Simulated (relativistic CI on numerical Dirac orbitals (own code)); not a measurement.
**Energy levels of Lr⁶¹⁺**

These numbers are calculated, not measured: Dirac-Coulomb-Breit CI, KLI orbitals optimised for each configuration, model QED, unscaled Slater integrals (own radial code, finite nucleus).

Configurations in the expansion (outside the closed core [Ar] 3d10): 4s2.4p6.4d6, 4s2.4p6.4d5.4f, 4s2.4p5.4d7, 4s2.4p5.4d6.4f, 4s.4p6.4d7, 4s.4p6.4d6.4f, 4s2.4p6.4d5.5s, 4s2.4p6.4d4.4f.5s, 4s2.4p6.4d5.5d, 4s2.4p6.4d5.6s, 4s.4p6.4d6.5s, 4p6.4d8, 4p5.4d9, 4p5.4d8.4f, 4s2.4p6.4d4.5s2, 4s2.4p6.4d3.4f.5s2, 4s2.4p5.4d4.4f.5s2, 4s.4p6.4d4.4f.5s2. Double excitations out of closed p, d and f shells are left out; levels of such configurations are missing from the list, as are those of other unlisted configurations, and high levels can miss mixing partners.

The lowest level is 4s2.4p6.4d6 3F_4, with 42 % of that term; Hund's rules for 4s2.4p6.4d6 give 5D with J = 4, of which the calculation keeps J, while another term leads.

```
No.   Configuration  Term  J   E (eV)   %        jj configuration (%)
  1     4s2.4p6.4d6    3F  4    0.000  42                4d5/2^2 (99)
  2     4s2.4p6.4d6    3P  2    5.457  35                4d5/2^2 (99)
  3     4s2.4p6.4d6    3P  0   19.635  59                4d5/2^2 (98)
  4     4s2.4p6.4d6    5D  3   96.516  53        4d3/2^3 4d5/2^3 (99)
  5     4s2.4p6.4d6    5D  4   96.692  46        4d3/2^3 4d5/2^3 (99)
  6     4s2.4p6.4d6    5D  1  100.114  40        4d3/2^3 4d5/2^3 (99)
  7     4s2.4p6.4d6    3G  5  102.039  62        4d3/2^3 4d5/2^3 (99)
  8     4s2.4p6.4d6    3H  6  102.076  62        4d3/2^3 4d5/2^3 (99)
  9     4s2.4p6.4d6    3F  2  107.151  46        4d3/2^3 4d5/2^3 (99)
 10     4s2.4p6.4d6    3D  3  108.275  34        4d3/2^3 4d5/2^3 (99)
 11     4s2.4p6.4d6    3P  0  113.552  54        4d3/2^3 4d5/2^3 (97)
 12     4s2.4p6.4d6    3P  1  117.874  74        4d3/2^3 4d5/2^3 (99)
 13     4s2.4p6.4d6    1G  4  117.978  50        4d3/2^3 4d5/2^3 (99)
 14     4s2.4p6.4d6    3F  3  118.719  59        4d3/2^3 4d5/2^3 (99)
 15     4s2.4p6.4d6    1D  2  119.045  29        4d3/2^3 4d5/2^3 (98)
 16     4s2.4p6.4d6    5D  2  196.787  66        4d3/2^2 4d5/2^4 (99)
 17     4s2.4p6.4d6    5D  0  198.705  66        4d3/2^2 4d5/2^4 (99)
 18     4s2.4p6.4d6    3H  4  200.499  41        4d3/2^2 4d5/2^4 (99)
 19     4s2.4p6.4d6    5D  3  202.148  37        4d3/2^2 4d5/2^4 (98)
 20     4s2.4p6.4d6    3H  5  203.389  62        4d3/2^2 4d5/2^4 (99)
 21     4s2.4p6.4d6    1I  6  205.563  62        4d3/2^2 4d5/2^4 (99)
 22     4s2.4p6.4d6    3F  3  208.224  43        4d3/2^2 4d5/2^4 (99)
 23     4s2.4p6.4d6    3D  1  208.726  51        4d3/2^2 4d5/2^4 (99)
 24     4s2.4p6.4d6    1G  4  210.546  47        4d3/2^2 4d5/2^4 (99)
 25     4s2.4p6.4d6    3F  2  211.579  35        4d3/2^2 4d5/2^4 (99)
 26     4s2.4p6.4d6    3F  2  220.054  62        4d3/2^2 4d5/2^4 (99)
 27     4s2.4p6.4d6    3F  4  222.689  62        4d3/2^2 4d5/2^4 (99)
 28     4s2.4p6.4d6    1D  2  233.720  71        4d3/2^2 4d5/2^4 (99)
 29     4s2.4p6.4d6    1S  0  246.432  76        4d3/2^2 4d5/2^4 (98)
 30     4s2.4p6.4d6    3P  1  302.122  56          4d3/2 4d5/2^5 (99)
 31     4s2.4p6.4d6    1G  4  310.161  33          4d3/2 4d5/2^5 (99)
 32     4s2.4p6.4d6    3P  2  313.860  26          4d3/2 4d5/2^5 (99)
 33     4s2.4p6.4d6    3F  3  315.225  35          4d3/2 4d5/2^5 (99)
 34      4d5(2F).4f   3H°  4  329.119  21            4d5/2 4f5/2 (99)
 35      4d5(2F).4f   3G°  3  331.353  20            4d5/2 4f5/2 (98)
 36      4d5(2F).4f   3F°  2  333.925  25            4d5/2 4f5/2 (98)
 37      4d5(2D).4f   3H°  5  337.535  19            4d5/2 4f5/2 (96)
 38      4d5(2D).4f   3D°  1  339.073  25            4d5/2 4f5/2 (96)
 39      4d5(2D).4f   3P°  0  340.787  45            4d5/2 4f5/2 (98)
 40      4d5(2D).4f   3F°  4  365.128  26            4d5/2 4f7/2 (92)
 41      4d5(2D).4f   3H°  6  367.431  29            4d5/2 4f7/2 (94)
 42      4d5(2F).4f   3D°  2  369.651  20            4d5/2 4f7/2 (80)
 43      4d5(2D).4f   3G°  5  373.522  18            4d5/2 4f7/2 (63)
 44      4d5(2D).4f   3D°  3  375.981  15            4d5/2 4f7/2 (69)
 45     4p5.4d7(4F)   5G°  6  382.906  54        4p3/2^3 4d5/2^3 (93)
 46     4p5.4d7(2D)   3P°  0  387.843  59        4p3/2^3 4d5/2^3 (97)
 47      4d5(4P).4f   3D°  1  389.650  28            4d5/2 4f7/2 (87)
 48     4p5.4d7(2G)   3G°  5  392.213  29        4p3/2^3 4d5/2^3 (63)
 49     4p5.4d7(2P)   3D°  3  392.469  37        4p3/2^3 4d5/2^3 (70)
 50     4p5.4d7(2D)   3F°  4  399.445  48        4p3/2^3 4d5/2^3 (88)
 51     4p5.4d7(2P)   3P°  2  400.430  31        4p3/2^3 4d5/2^3 (90)
 52     4p5.4d7(4F)   3F°  4  403.410  33        4p3/2^3 4d5/2^3 (73)
 53     4p5.4d7(2D)   3P°  2  404.169  25        4p3/2^3 4d5/2^3 (71)
 54     4p5.4d7(2P)   3D°  3  405.790  27        4p3/2^3 4d5/2^3 (65)
 55     4p5.4d7(2D)   3D°  3  410.746  44        4p3/2^3 4d5/2^3 (86)
 56     4p5.4d7(2D)   3P°  1  410.798  20        4p3/2^3 4d5/2^3 (60)
 57     4s2.4p6.4d6    3P  0  412.030  62                4d5/2^6 (99)
 58     4p5.4d7(2D)   1P°  1  420.018  23        4p3/2^3 4d5/2^3 (69)
 59      4d5(2F).4f   3H°  4  422.997  20  4d3/2^3 4d5/2^2 4f5/2 (97)
 60      4d5(2F).4f   3G°  3  424.008  21  4d3/2^3 4d5/2^2 4f5/2 (97)
 61      4d5(6S).4f   7F°  2  425.471  23  4d3/2^3 4d5/2^2 4f5/2 (96)
 62      4d5(2F).4f   3D°  1  427.045  25  4d3/2^3 4d5/2^2 4f5/2 (89)
 63      4d5(4P).4f   5D°  0  427.089  30  4d3/2^3 4d5/2^2 4f5/2 (95)
 64  4s2.4p6.4d5.4f   3H°  5  427.338  23  4d3/2^3 4d5/2^2 4f5/2 (98)
 65      4d5(2H).4f   3I°  6  427.422  29  4d3/2^3 4d5/2^2 4f5/2 (98)
 66      4d5(2F).4f   3I°  5  428.696  19  4d3/2^3 4d5/2^2 4f5/2 (96)
 67      4d5(4D).4f   5H°  3  429.366  22  4d3/2^3 4d5/2^2 4f5/2 (96)
 68      4d5(4G).4f   3G°  4  430.103  21  4d3/2^3 4d5/2^2 4f5/2 (98)
 69      4d5(4D).4f   5G°  2  430.306  45  4d3/2^3 4d5/2^2 4f5/2 (98)
 70      4d5(2H).4f   3K°  7  430.817  31  4d3/2^3 4d5/2^2 4f5/2 (97)
```

Energies count from the lowest computed level; ° marks odd parity. Percentages are summed over parent terms; the parents shown are those of the largest component, closed shells are left out there. Filled j subshells are mostly left out of the jj labels.

The mean weight of the leading LS term, summed over parents, in these 70 levels is 40 %, and that of the leading jj configuration (from the same eigenvectors) 93 %, so jj coupling describes them better and the LS labels are nominal.

At this charge energies of transitions that change n are usually good to better than 1 %, and those within a shell (Δn = 0) to a few per cent.

LS names give the leading component of a level, which can be under half, so a name can repeat, a term be missing and a line seem to break the LS rules.

The calculation behind this took 17 s of wall time on one thread of Arm Neoverse N1. The host was shared with other jobs.
